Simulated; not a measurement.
Consider the redistribution: `OB[SiH2][AlH2]` + `[F][ZnH]` → `OBF` + `[AlH2][SiH2][ZnH]`.

Program: an electronic-structure code. Geometries: PBE0-D4/def2-TZVP. ΔE: electronic, gas phase. CCSD(T)/CBS is the MP2 limit (def2-TZVPP, def2-QZVPP) plus CCSD(T) − MP2 in def2-TZVPP, frozen cores. This one scheme is used for every species. DFT in def2-TZVPP. B3LYP here is the variant with VWN-RPA as its local correlation; programs differ in this. Scalar relativity is left out up to krypton. Each species was taken in one conformer, which may not be the lowest.

`OB[SiH2][AlH2]`:

```xyz
10

O    -1.922    0.099    1.382
B    -0.774   -0.572    1.135
Si    0.827    0.433    0.423
Al    0.797    0.263   -2.024
H    -2.639   -0.465    1.688
H    -0.744   -1.768    1.292
H     2.075   -0.227    0.915
H     0.848    1.859    0.858
H     1.087   -1.134   -2.727
H     0.446    1.512   -2.943
```

`[F][ZnH]`:

Z-matrix (Å, degrees):
```
Zn
F 1 1.750
H 1 1.507 2 180.0
```

`OBF`:

```xyz
5

O     0.006   -0.901    0.444
B    -0.266    0.300   -0.095
F     0.706    1.025   -0.647
H     0.934   -1.147    0.381
H    -1.380    0.723   -0.083
```

`[AlH2][SiH2][ZnH]`:

Cartesian coordinates in Å:
```
Al -0.024 -1.602 0.898
Si 0.261 0.758 0.383
Zn -0.335 1.266 -1.862
H -1.428 -2.154 1.401
H 1.156 -2.636 0.638
H 1.681 1.180 0.592
H -0.583 1.601 1.284
H -0.729 1.586 -3.334
```

```tsv
level	ΔE (kcal/mol)
B3LYP-D4	-28.8
CCSD/CBS(def2)	-27.6
```

Question: What does CCSD(T)/CBS give? (An estimate is asked.)

Answer: The calculation gave: -27.5 kcal/mol. The listed levels differ from it by -1.3, -0.1 kcal/mol.

Largest T1 diagnostic among the species: 0.018.

From r2SCAN to r2SCAN0 (25 % exact exchange), in def2-TZVPP and without D4, ΔE moves by −1.7 kcal/mol. In def2-TZVPP, CCSD(T) changes the Hartree–Fock value by +2.2 kcal/mol (the triples alone add +0.1 kcal/mol) and MP2 by +1.9 kcal/mol. At CCSD(T), def2-SVP lies −5.2 kcal/mol from the extrapolated value and def2-TZVPP −1.3 kcal/mol.

Wall-clock times of runs on species here (3 to 10 atoms): CCSD(T)/def2-SVP single point (2 runs), 1.2 to 1.4 s each on 2 threads; PBE0-D4/def2-TZVPP single point (4 runs), 0.81 to 2.7 s each on 2 to 4 threads; MP2/def2-QZVPP single point, 9 s on 2 threads; PBE0-D4/def2-TZVP relaxation (4 runs), 4.9 to 24 s each on 2 to 4 threads; PBE0-D4/def2-TZVP vibrational analysis (4 runs), 9.5 to 93 s each on 2 to 4 threads; CCSD(T)/def2-QZVPP single point, 80 s on 2 threads. They ran on various AMD EPYC processors (where recorded). Some hosts were shared with other jobs. The program was a development build.
